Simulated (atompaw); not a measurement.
## Logarithmic derivatives: zirconium, PAW (atompaw)

atompaw 4.2.0.5 input, output lines left out:

```
Zr 40
GGA-PBE scalarrelativistic loggrid 1500 logderivrange -6 5 276
5 5 4 0 0 0
5 0 1.5
5 1 0.5
4 2 2
0 0 0
c
c
c
v
v
c
c
v
v
c
v
2
3.00 2.65 2.60 2.90
n
n
y
1.6
n
custom rrkj gramschmidtortho besselshape
bessel
2.15
2.15
2.45
1.95
3.00
3.00
```

The phase is arctan(r·u′/u) with u = r·R(r), unwrapped; energies in Ry, scanned from -6 to 5 Ry. A pole is an energy at which the radial function vanishes at the test radius. The pseudo phase is shifted by a multiple of π to meet the all-electron one at the reference energy, and phase errors are pseudo minus all-electron; the curves can meet again beyond the range given. Levels narrower than the energy grid can be missing from the lists of poles.

```csv
channel,radius (bohr),reference energy (Ry),"poles, all-electron","poles, pseudo",unbroken range about the reference energy with phases within 0.05 rad,phase error 1 Ry above the reference energy (rad)
s,3.02,-0.35,"-4.03, 1.62","-4.03, 1.63",below 4.6,+0.000
p,3.02,-0.13,"-2.37, 2.62","-2.37, 2.67",below 4.6,+0.003
d,3.02,-0.30,"0.09, 4.50",0.09,below 4.9,+0.004
```

Phases in the d channel:

| E (Ry) | all-electron | pseudo |
| --- | --- | --- |
| -6.00 | 1.434 | 1.437 |
| -5.52 | 1.427 | 1.431 |
| -5.04 | 1.421 | 1.424 |
| -4.56 | 1.413 | 1.416 |
| -4.08 | 1.403 | 1.407 |
| -3.60 | 1.391 | 1.395 |
| -3.12 | 1.377 | 1.381 |
| -2.64 | 1.358 | 1.362 |
| -2.16 | 1.331 | 1.336 |
| -1.68 | 1.290 | 1.295 |
| -1.20 | 1.210 | 1.217 |
| -0.72 | 0.943 | 0.951 |
| -0.24 | -1.150 | -1.150 |
| 0.24 | -1.647 | -1.643 |
| 0.72 | -1.803 | -1.799 |
| 1.20 | -1.984 | -1.982 |
| 1.68 | -2.446 | -2.446 |
| 2.16 | -3.735 | -3.705 |
| 2.64 | -4.341 | -4.310 |
| 3.12 | -4.528 | -4.498 |
| 3.60 | -4.618 | -4.586 |
| 4.08 | -4.675 | -4.638 |
| 4.56 | -4.717 | -4.674 |

Cost: the atompaw run behind this took 4.5 s of wall time on one thread (processor not recorded).
